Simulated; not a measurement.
Gas-phase electronic energies from the program, PBE0-D4/def2-TZVP geometries. CCSD(T)/CBS adds triple-zeta CCSD(T) − MP2 to the extrapolated MP2 energy (def2 sets, frozen cores). This one scheme is used for every species. DFT in def2-TZVPP. B3LYP here is the variant with VWN-RPA as its local correlation; programs differ in this. For Ge, Se outer-core shells are correlated without core-valence functions, which leaves a few kJ/mol of doubt a bond. Scalar relativity is left out up to krypton. Each species was taken in one conformer, which may not be the lowest.

`C[O][GeH]([CH3])[SeH]` + `[SiH3]Cl` → `C[O][GeH2][CH3]` + `Cl[SiH2][SeH]`  (redistribution)

```
             level  ΔE (kJ/mol)  difference from CCSD(T)/CBS
         r2SCAN-D4         11.5                          0.7
           PBE0-D4         11.1                          0.3
           ωB97X-V         11.7                          0.9
            B2PLYP         12.8                          2.0
              PBE0          8.3                         -2.5
             B3LYP         10.7                         -0.1
     HF/def2-TZVPP         11.6                          0.8
    MP2/def2-TZVPP         15.8                          5.0
     HF/def2-QZVPP         10.7                         -0.1
SCS-MP2/def2-QZVPP         12.3                          1.5
       CCSD(T)/CBS         10.8                            0
```

Largest T1 diagnostic among the species: 0.011.

In def2-TZVPP, CCSD(T) changes the Hartree–Fock value by +4.0 kJ/mol (the triples alone add +1.2 kJ/mol) and MP2 changes it by +4.3 kJ/mol. The D4 term adds +4.1 kJ/mol with B3LYP and +2.7 kJ/mol with PBE0; it sums over pairs of atoms, weighted by their polarisabilities, and B3LYP, whose exchange is more repulsive, gets the larger term.

CCSD(T)/CBS has its own doubt, a few kJ/mol and more with outer-core shells, so smaller differences from it don't rank the levels.

Wall-clock times of runs on species here (5 to 13 atoms): PBE0-D4/def2-TZVPP single point (4 runs), 1.1 to 15 s each on 2 to 4 threads, plus one NVIDIA H100 GPU for one of the runs; wB97X-V/def2-TZVPP single point (4 runs), 3.5 to 14 s each on 2 to 4 threads, plus one NVIDIA H100 GPU for one of the runs; CCSD(T)/def2-QZVPP single point, 24 s on 2 threads; PBE0-D4/def2-TZVP vibrational analysis (3 runs), 13 to 90 s each on 2 to 4 threads. They ran on AMD EPYC 7R13 or Intel Xeon 6975P-C (where recorded). Some hosts and some GPUs were shared, so the times are rough. The program was a development build.
